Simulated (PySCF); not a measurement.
# Two-component Hartree-Fock for Lr⁹⁴⁺ (lawrencium, charge +94)

Start: [He] 2s2 2p5; 2p1/2 filled at m_j = +1/2; 2p3/2 filled at m_j = -3/2, -1/2, +1/2, +3/2. Calculated with PySCF 2.14 in an even-tempered Gaussian basis (16 s from 100 bohr⁻², ratio 2.4; 14 p from 130 bohr⁻², ratio 2.4; 5 d from 440 bohr⁻², ratio 2.6; 4 f from 660 bohr⁻², ratio 2.6): generalised Hartree-Fock with the X2C-1e Hamiltonian and a Gaussian nucleus; one run each with spin-orbit coupling (SO) screened by Boettger's factors, then bare. This is a chosen level, not necessarily the ground level.

```
spinor shell  electrons  ε, screened SO (eV)  ε, bare SO (eV)  weight of nominal j (bare SO)  rms radius, bare SO (bohr)
       1s1/2          2            -165457.4        -165455.9                          1.000                      0.0127
       2s1/2          2             -40802.0         -40801.8                          1.000                      0.0507
       2p1/2          1             -40106.0         -40264.6                          1.000                      0.0416
       2p3/2          4             -32976.7         -32947.3                          1.000                      0.0523
```

```tsv
quantity	screened SO	bare SO
E (hartree)	-22357.48723	-22358.96549
M_J	1/2	1/2
⟨J²⟩	0.750	0.750
⟨L²⟩	2.086	2.090
⟨S²⟩	0.836	0.840
```

Each row is a mean over spinors that exchange with the open shell spreads, by up to 31.447 eV (2s1/2).

Breit and QED terms are absent; they matter most for the inner s and p1/2 levels.

Densities and radii are taken from the X2C orbitals without a picture-change correction, which distorts them close to the nucleus.
